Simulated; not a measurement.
The mean radii <r> (bohr) of the occupied orbitals of an atom or ion are listed with their occupations. All-electron calculation, scalar-relativistic Kohn-Sham, PBEsol, spin-polarised, spherical densities, finite nucleus; Fermi nuclear charge, rms radius of each element as measured or else 0.836 A^(1/3) + 0.57 fm. Program: a radial shooting solver on a logarithmic mesh with Libxc functionals.

| orbital | occ. | <r> |
|---|---|---|
| 1s down | 1 | 0.01087 |
| 1s up | 1 | 0.01087 |
| 2s up | 1 | 0.04560 |
| 2s down | 1 | 0.04560 |
| 2p up | 3 | 0.04466 |
| 2p down | 3 | 0.04466 |
| 3s up | 1 | 0.1184 |
| 3s down | 1 | 0.1184 |
| 3p up | 3 | 0.1263 |
| 3p down | 3 | 0.1263 |
| 3d up | 5 | 0.1159 |
| 3d down | 5 | 0.1159 |
| 4s up | 1 | 0.2529 |
| 4s down | 1 | 0.2530 |
| 4p up | 3 | 0.2794 |
| 4p down | 3 | 0.2794 |
| 4d up | 5 | 0.2884 |
| 4d down | 5 | 0.2883 |
| 4f up | 7 | 0.2756 |
| 4f down | 7 | 0.2754 |
| 5s up | 1 | 0.5029 |
| 5s down | 1 | 0.5018 |
| 5p up | 3 | 0.5717 |
| 5p down | 3 | 0.5707 |
| 5d up | 5 | 0.6411 |
| 5d down | 5 | 0.6409 |
| 6s up | 1 | 0.9787 |
| 6s down | 1 | 0.9856 |
| 5f up | 7 | 0.7494 |
| 6p up | 3 | 1.136 |
| 6p down | 3 | 1.146 |

Name the element and its charge. Open shells, if any, are filled with parallel spins first.

Answer. Z = 106, seaborgium, charge +13: Sg13+ in [Rn] 5f7. The 1s radius gives Z: for a bare nucleus <r> = (2 gamma + 1)/(2Z) with gamma = sqrt(1 - (Z/c)^2), 0.0107 bohr for Z = 106, and screening makes it slightly larger (0.01087 here). The occupations add up to 93, and the charge is Z minus that.

Cost: the run behind this took 0.46 s on one thread (processor not recorded).
